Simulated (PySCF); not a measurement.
Gas-phase reaction: 2 SnHCl3 + N2 ⇌ 2 SnCl2 + 2 Cl + N2H2

Computed with PySCF and rigid-rotor harmonic-oscillator thermochemistry at 1 bar. † marks an energy on the PBE0/def2-TZVP geometry and frequencies. CCSD(T) freezes the core. Open shells (unrestricted): Cl (multiplicity 2, electronic degeneracy 6); the rest are closed-shell singlets. Spin-orbit splitting is ignored; it lowers the true energy and changes the entropy of Cl. Sn: scalar-relativistic def2 core potential, no spin-orbit coupling. SnHCl3: computed as isolated molecules; such fragments, hydroxides, amides, oligomers or adducts are transient or little studied in the gas. CCSD(T) isn't extrapolated to the basis-set limit; its ΔH°(298 K) is 688.2 kJ in def2-SVP and 705.8 kJ in def2-TZVPP. The harmonic model lacks anharmonicity and excited electronic states, which grow with temperature; levels with a mode under 35 cm⁻¹ are left out. Soft modes under 120 cm⁻¹ make the harmonic entropy rough for SnHCl3, SnCl2.

| level | ΔE electronic, kJ | ΔH°(298 K), kJ | ΔS°(298 K), J/K | ΔG°(600 K), kJ |
|---|---|---|---|---|
| CCSD(T)/def2-SVP† | 670 | 688 | 283 | 520 |
| PBE/def2-TZVP† | 632 | 650 | 283 | 482 |
| PBE0/def2-SVP† | 641 | 658 | 283 | 490 |
| r2SCAN/def2-TZVP† | 680 | 698 | 283 | 530 |
| LDA/def2-TZVP† | 729 | 747 | 283 | 579 |
ΔH° is lowest at PBE/def2-TZVP† and highest at LDA/def2-TZVP†. No reference value is set beside these.
